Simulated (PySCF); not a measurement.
# Computed properties of 1,2-dichlorocyclobutene (C4H4Cl2), SMILES C1(Cl)CCC=1Cl

C4H4Cl2, SMILES ClC1=C(Cl)CC1. Coordinates come from a B3LYP-D3(BJ)/def2-SVP optimisation. Other conformers were not sampled. All values are computed for the isolated molecule unless a solvent is named; none is compared with measurement here.

**Structure.** The optimised structure has C2v symmetry. All 24 harmonic modes at B3LYP-D3(BJ)/def2-SVP (PySCF) are real, so it is a minimum. With heavy atoms numbered as in [Cl:1][C:2]1=[C:3]([Cl:4])[CH2:5][CH2:6]1, the shortest bond between them is C2–C3 at 1.344 Å and the longest Cl1–C2 at 1.714 Å.

**Vibrations.** The strongest infrared lines (harmonic, unscaled, degenerate partners summed) lie at 951 cm⁻¹ (110 km/mol, C 90 %), 1267 cm⁻¹ (63 km/mol, C 59 %, H 41 %), 1701 cm⁻¹ (52 km/mol, C 97 %). The softest mode is at 150 cm⁻¹ and the zero-point energy is 43.1 kcal/mol.

**Electronic structure.** PBE0/def2-TZVP (PySCF) places the frontier levels at -6.96 and -0.14 eV, a gap of 6.82 eV, and gives a dipole moment of 2.13 D and a mean polarisability of 70.6 bohr³. PBE/def2-TZVP (PySCF) at the same geometry gives -5.82 and -1.09 eV, so its gap is 2.09 eV narrower. An orbital gap is neither the optical nor the fundamental gap.

**Excitations.** TDDFT-PBE0/def2-SVPD (PySCF) has S1 at 6.18 eV (201 nm, f = 0.000, dark); the most intense of the 10 singlets computed lies at 6.35 eV (f = 0.31). T1 (TDA) is at 3.94 eV. TDDFT-PBE/def2-SVPD (PySCF) puts S1 at 5.66 eV. No vertical singlet excitation falls in the visible range (under 3.1 eV).

**NMR.** GIAO shifts at B3LYP/pcSseg-1 (PySCF) (non-relativistic, atoms alike by connectivity averaged): ¹³C from 39.2 to 142.3 ppm against TMS; ¹H at 2.9 ppm against TMS. Without spin–orbit terms, shifts of atoms bonded to Cl or Br come out too high.

**Solvation.** SMD-B3LYP/def2-SVP (PySCF) gives 0.1 kcal/mol in water, -4.6 kcal/mol in n-hexane, -3.5 kcal/mol in dimethylsulfoxide (1 M in both phases, gas-phase geometry); of these solvents n-hexane holds the molecule best.
